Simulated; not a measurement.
Ligand exchange through a proton shuttle

Start structure (BNH$_{5}$Cl$_{2}$F, singlet), relaxed at PBE0-D4/def2-TZVP:

```xyz
10
angstrom
B -0.8401 0.4074 -0.4216
H -0.7795 1.5634 -0.1216
Cl 0.2398 0.0565 -1.9130
Cl -2.5457 -0.1999 -0.6486
H 0.7831 -0.2236 0.8942
N -0.2068 -0.4586 0.7667
H 1.9291 0.3076 -0.7762
F 2.4154 0.2801 0.0370
H -0.2795 -1.4516 0.5546
H -0.7160 -0.2815 1.6284
```

The step: BHCl₂ ([Cl][BH][Cl]) + NH₃ + HF → BNH₂Cl₂ ([NH2][B]([Cl])[Cl]) + HF + H₂; bonds formed: H2–H7, H5–F8; dative contacts that become bonds: B1–N6; bonds broken: B1–H2, H5–N6, H7–F8. Program: an electronic-structure code. Basis: def2-TZVPP and def2-QZVPP. Cores are frozen in the correlated methods. Extrapolation: Hartree–Fock as exp(−7.88 √X), correlation as X^−2.97. Energies below are by CCSD(T) at an estimated basis limit (MP2 extrapolated from triple and quadruple zeta, plus CCSD(T) − MP2 in triple zeta).

Question: What are the electronic barrier and the energy of the step, from the start structure to the end structure? (An estimate is asked for; the value comes from the calculation.)

Answer: The calculation gives: Barrier 1.706 eV; step energy 0.401 eV (uphill); reverse barrier, their difference, 1.304 eV. Barrier and step energy count from the start structure, the reverse barrier from the end structure.

The saddle point: One imaginary mode of 1045i cm⁻¹.
| pair | start (Å) | saddle (Å) | end (Å) |
| --- | --- | --- | --- |
| B1–N6 | 1.60 | 1.52 | 1.41 |
| H2–H7 | 3.06 | 0.86 | 0.75 |
| H5–F8 | 1.91 | 1.12 | 0.94 |
| B1–H2 | 1.20 | 1.45 | 3.48 |
| H5–N6 | 1.03 | 1.30 | 1.87 |
| H7–F8 | 0.95 | 1.42 | 2.63 |

Zero-point energy (harmonic, PBE0-D4): ZPE is 1.884 eV at the start and 1.661 eV at the saddle, so the barrier goes from 1.706 to 1.482 eV.

The T1 diagnostic stays at or below 0.011.

Labels in which every atom is bracketed show which atoms are joined, not bond orders.

For scale, one of the runs: CCSD(T)/def2-TZVPP, 247 basis functions, launched by `dft run in.yaml --threads 8 --pin off --events-out ev --progress --plain --max-ram 19148MiB`. Time: 110 s of wall clock on 8 CPU threads of an Arm Neoverse V1; the host was shared. Peak host memory: 5.2 GiB.
